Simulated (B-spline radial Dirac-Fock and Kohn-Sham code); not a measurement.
No⁷⁺: photoemission with 5220 eV photons

System: the No⁷⁺ ion, configuration [Rn] 5f9.

Input file task.json (cfg lists n, l and occupation; rrms is the nuclear radius in fm):

```json
{"items": [{
  "Z": 102,
  "q": 7,
  "cfg": [[1, 0, 2], [2, 0, 2], [2, 1, 6], [3, 0, 2], [3, 1, 6], [3, 2, 10], [4, 0, 2], [4, 1, 6], [4, 2, 10], [4, 3, 14], [5, 0, 2], [5, 1, 6], [5, 2, 10], [5, 3, 9], [6, 0, 2], [6, 1, 6]],
  "A": 259,
  "rrms": 5.8989,
  "do": ["binding", "quiet", "photo"],
  "hv": [40.7, 45.3, 80, 123.0, 300, 800, 2670.0, 5220.0, 5414.7, 6000, 9980.0, 15000, 17479.3, 30000, 38500.0, 65800.0]
}]}
```

Launch: `python xray_run.py task.json out`

The computed values come from an atomic code on a B-spline grid: a relativistic central-field model (Hartree-Slater potential of the initial state, Latter tail, multipole expansion of the photon field, Dirac-Fock thresholds). The asymmetry parameter β is from the dipole term alone. Kinetic energies are from the vacuum level. Open shells are spread statistically over j, without multiplet splitting.

| subshell | electrons | binding (eV) | kinetic (eV) | σ (kb) | β |
| --- | --- | --- | --- | --- | --- |
| 3d3/2 | 4 | 5159.4 | 60.60 | 116 | 0.34 |
| 3d5/2 | 6 | 4873.9 | 346.1 | ? | ? |
| 4s | 2 | 2231.6 | 2988.4 | 5.42 | 1.53 |
| 4p1/2 | 2 | 2023.5 | 3196.5 | 6.73 | 1.58 |
| 4p3/2 | 4 | 1601.7 | 3618.3 | 18.8 | 1.52 |
| 4d3/2 | 4 | 1276.8 | 3943.2 | 21.0 | 1.32 |
| 4d5/2 | 6 | 1202.8 | 4017.2 | 28.2 | 1.37 |
| 4f5/2 | 6 | 773.3 | 4446.7 | 11.3 | 1.07 |
| 4f7/2 | 8 | 753.2 | 4466.8 | 13.8 | 1.04 |
| 5s | 2 | 619.8 | 4600.2 | 1.73 | 1.59 |
| 5p1/2 | 2 | 530.8 | 4689.2 | 2.04 | 1.69 |
| 5p3/2 | 4 | 420.4 | 4799.6 | 5.10 | 1.62 |
| 5d3/2 | 4 | 287.5 | 4932.5 | 4.64 | 1.42 |
| 5d5/2 | 6 | 270.7 | 4949.3 | 6.14 | 1.42 |
| 5f5/2 | 3.86 | 122.4 | 5097.6 | 1.13 | 1.08 |
| 5f7/2 | 5.14 | 119.5 | 5100.5 | 1.36 | 1.04 |
| 6s | 2 | 176.9 | 5043.1 | 0.426 | 1.60 |
| 6p1/2 | 2 | 144.3 | 5075.7 | 0.454 | 1.71 |
| 6p3/2 | 4 | 120.5 | 5099.5 | 1.07 | 1.64 |

**Question.** What are σ and β for 3d5/2?

**Answer.** σ = 157 kb, the largest of all subshells and 39 % of the total, and β = 0.64.
